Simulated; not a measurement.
Relaxation of CH5FOSSi2 (11 atoms, charge 0, multiplicity 1), to a largest force component of 0.015 eV/Å in at most 40 steps.

Computed with RKS B3LYP-D4/6-31G.

```xyz
11
Properties=species:S:1:pos:R:3:forces:R:3
F -0.935 1.107 1.217 -3.80 1.83 3.41
Si 0.139 0.582 0.211 5.71 0.96 -0.27
Si 1.397 -1.030 1.226 1.74 0.35 1.22
O -0.561 -0.022 -1.120 -1.90 -2.51 -2.68
C -1.026 -1.340 -1.197 0.20 0.70 0.38
S -1.686 -1.860 -2.602 -0.30 -0.66 -0.30
H 1.003 1.737 -0.221 -0.28 -0.11 -0.05
H 0.640 -2.170 1.679 -0.70 -0.90 0.34
H 2.131 -0.463 2.478 -0.48 -0.19 -0.69
H 2.478 -1.547 0.338 0.03 0.03 -0.25
H -0.900 -1.930 -0.242 -0.22 0.48 -1.11
```

Where does it end, and by what steps?

It did not converge within its limit. The force dipped under the threshold on the way, but the program's further checks kept it going. Limits of this set-up: no polarisation functions. After 39 steps the energy has fallen by 0.959 eV; H11 moved furthest, 1.82 Å.

```csv
step,energy less start (eV),largest force component (eV/Å),accepted
0,0.0000,5.707,yes
2,-0.5812,2.226,no
4,-0.9107,0.308,yes
6,-0.9306,0.090,yes
8,-0.9304,0.451,no
10,-0.9353,0.125,yes
12,-0.9381,0.053,yes
14,-0.9416,0.162,yes
16,-0.9488,0.076,yes
18,-0.9468,0.406,no
20,-0.9528,0.178,yes
22,-0.9545,0.065,yes
24,-0.9565,0.208,yes
26,-0.9576,0.049,yes
28,-0.9579,0.046,yes
30,-0.9563,0.164,no
32,-0.9583,0.059,yes
34,-0.9581,0.034,no
36,-0.9587,0.013,yes
38,-0.9587,0.027,yes
39,-0.9587,0.020,yes
```

```xyz
11
Properties=species:S:1:pos:R:3
F -1.082 0.636 1.244
Si 0.302 0.324 0.299
Si 1.855 -1.007 1.471
O -0.253 -0.630 -1.064
C -1.453 -1.128 -1.438
S -1.677 -2.074 -2.791
H 0.751 1.631 -0.277
H 1.179 -2.277 1.880
H 2.340 -0.257 2.674
H 2.997 -1.292 0.545
H -2.279 -0.862 -0.775
```

Run time: 7.9 min on 1 thread of Intel(R) Xeon(R) Processor @ 2.50GHz (Skylake/Cascade Lake), on a shared host, peak memory 0.22 GiB.
